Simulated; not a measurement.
Basis sets compared for trans-[VBr2(ox)2]2- (VC4Br2O8²⁻). Charge -2, multiplicity 2. Geometry PBE-D4/def2-SVP. The program on 2 threads of AMD EPYC 7R13 on a shared host and a share (18 GiB) of an NVIDIA H100 80GB HBM3; times are rough, and most runs start from earlier orbitals.

```tsv
atom	x (Å)	y (Å)	z (Å)
Br1	-0.094	0.878	2.391
Br2	0.096	-0.879	-2.391
C3	-1.621	-2.187	0.738
C4	-0.124	-2.646	0.967
C5	1.621	2.187	-0.739
C6	0.124	2.645	-0.967
O7	-1.655	-0.956	0.286
O8	-2.576	-2.917	0.968
O9	0.167	-3.758	1.387
O10	0.702	-1.679	0.645
O11	1.655	0.957	-0.286
O12	2.575	2.918	-0.969
O13	-0.168	3.757	-1.387
O14	-0.702	1.678	-0.645
V15	0.001	0.000	0.000
```

Single mean-field runs in def2-TZVP are fitted with def2-universal-jkfit. A multiply charged anion in the gas phase is held together partly by the finite basis. At PBE-D4/def2-SVP, PBE-D4/def2-TZVP the highest occupied level of the charge -2 doublet lies above zero (up to 2.14 eV). The electron is either unbound and held by the finite basis, or the level is raised by self-interaction error. Another isomer (doublet) lies 0.12 eV lower at PBE0-D4/def2-TZVP; other spin states weren't run for this one.

| level | functions | energy (Eh) | HOMO (eV) | LUMO (eV) | wall time |
| --- | --- | --- | --- | --- | --- |
| PBE-D4/def2-SVP | 263 | -6843.8850 | 2.14 | 2.41 | 30 s |
| PBE0-D4/def2-SVP | 263 | -6844.0050 | -0.38 | 2.79 | 77 s |

Question: Estimate the rows for PBE-D4/def2-TZVP (with forces), PBE0-D4/def2-TZVP.

Answer: 
```tsv
level	functions	energy (Eh)	HOMO (eV)	LUMO (eV)	wall time
PBE-D4/def2-TZVP (with forces)	513	-6845.5277	1.67	1.97	12 s
PBE0-D4/def2-TZVP	513	-6845.6437	-0.79	2.57	12 s
```
